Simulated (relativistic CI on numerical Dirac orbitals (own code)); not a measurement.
**Ions with 78 electrons, Au+ to Pa13+**

Calculated at this level of theory: Dirac-Coulomb-Breit CI, orbitals from a KLI potential per configuration, QED by a radiative potential, valence Slater integrals scaled by 0.9, P86 correlation energy added to each configuration (own radial code, finite nucleus).

Configuration list (outside the closed core [Xe] 4f14): 5d10, 5d9 6s, 5d9 5f, 5d9 6p, 5d8 6s2, 5d8 6s 6p, 5d8 5f 6s. Levels of other configurations are missing.

Energies above each ion's lowest level, in eV. Levels are followed by their leading LS label, which can pass from one level to another where the coupling changes.

| Ion | 5d10 1S_0 | 5d9 6s 3D_3 | 5d9 6s 3D_2 | 5d9 6s 3D_1 | 5d9 6s 1D_2 |
| --- | --- | --- | --- | --- | --- |
| Au+ | 0 | 2.1966 | 2.5833 | 3.6853 | 4.0304 |
| Hg2+ | 0 | 5.8676 | 6.3209 | 7.7016 | 8.1394 |
| Tl3+ | 0 | 10.049 | 10.55 | 12.26 | 12.732 |
| Pb4+ | 0 | 14.641 | 15.182 | 17.261 | 17.751 |
| Bi5+ | 0 | 19.586 | 20.163 | 22.648 | 23.15 |
| Po6+ | 0 | 24.847 | 25.455 | 28.384 | 28.895 |
| At7+ | 0 | 30.396 | 31.033 | 34.442 | 34.962 |
| Rn8+ | 0 | 36.214 | 36.878 | 40.805 | 41.333 |
| Fr9+ | 0 | 42.278 | 42.969 | 47.453 | 47.989 |
| Ra10+ | 0 | 48.577 | 49.294 | 54.374 | 54.918 |
| Ac11+ | 0 | 55.094 | 55.836 | 61.553 | 62.107 |
| Th12+ | 0 | 61.824 | 69.55 | 68.987 | 62.59 |
| Pa13+ | 0 | 68.742 | 77.227 | 76.653 | 69.534 |

The lowest level keeps the configuration 5d10 and J = 0 throughout.

Between Z = 88 and 91 the energy of 5d9 6s 3D_3 follows a local power law Z^10.4. For orientation: electrostatic splittings inside a shell grow about linearly with the screened charge, excitations that change n as its square, and fine structure as its fourth power; written in Z itself the exponents are larger, since the screened charge grows faster in proportion.

The members near neutrality are the least accurate: they can be off by several eV, miss lower levels of configurations outside the list, or start from a wrong lowest level.

Timing: 13 timed runs behind this took 0.78 to 1.1 s of wall time each (median 1.1 s), on one thread (processor not recorded).
